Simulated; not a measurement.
Task: These are the eigenvalues of the occupied orbitals of an atom or ion with whole-number occupations (eV). Calculated with a radial shooting solver on a logarithmic mesh with Libxc functionals: non-relativistic Kohn-Sham, PBE, spin-polarised, spherical densities, point nucleus.

1s: -134884.8
2s: -24132.87
2p: -23461.91
3s: -6421.897
3p: -6083.064
3d: -5449.750
4s: -1795.100
4p: -1630.744
4d: -1322.202
4f: -888.5701
5s: -462.3539
5p: -392.7896
5d: -267.6225
6s: -122.4992
5f: -112.7557
6p: -100.7903

Which element is it, and in what charge state? The configuration may be excited. Open shells, if any, are filled with parallel spins first.

Result: Z = 106, seaborgium, charge +6: Sg6+ in [Rn] 5f14. The list shows which subshells hold electrons but not how many an open one holds; the 1s level, -4956.9 hartree, gives Z - s = 99.6 by -(Z - s)^2/2, which with screening narrows Z to a few neighbours, and the depths of the outer levels then fix element, charge and occupations together.

Timing: the run behind this took 0.27 s (wall time) on one thread (processor not recorded).
